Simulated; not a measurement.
These are the eigenvalues of the occupied orbitals of an atom or ion with whole-number occupations (Ry). All-electron calculation, scalar-relativistic Kohn-Sham, LDA (Slater exchange, Perdew-Wang correlation), spin-unpolarised, spherical densities, finite nucleus; Fermi nuclear charge, rms radius of each element as measured or else 0.836 A^(1/3) + 0.57 fm. Program: a radial shooting solver on a logarithmic mesh with Libxc functionals.

1s: -8745.099
2s: -1645.029
2p: -1363.745
3s: -419.4375
3p: -341.5230
3d: -274.6866
4s: -110.0843
4p: -84.62116
4d: -59.28955
4f: -32.56461
5s: -27.27132
5p: -19.30732
5d: -11.00137
6s: -6.79391
6p: -4.73489
5f: -3.46699
7p: -1.92187

Which element is it, and in what charge state? The configuration may be excited.

Answer. Z = 93, neptunium, charge +4: Np4+ in [Hg] 5f3 6p5 7p1. The list shows which subshells hold electrons but not how many an open one holds; the 1s level, -4372.5 hartree, gives Z - s = 93.5 by -(Z - s)^2/2, which with screening and relativity narrows Z to a few neighbours, and the depths of the outer levels then fix element, charge and occupations together.

The run behind this took 0.18 s of wall time on one thread of Arm Neoverse V2. The host was shared, so the time is rough.
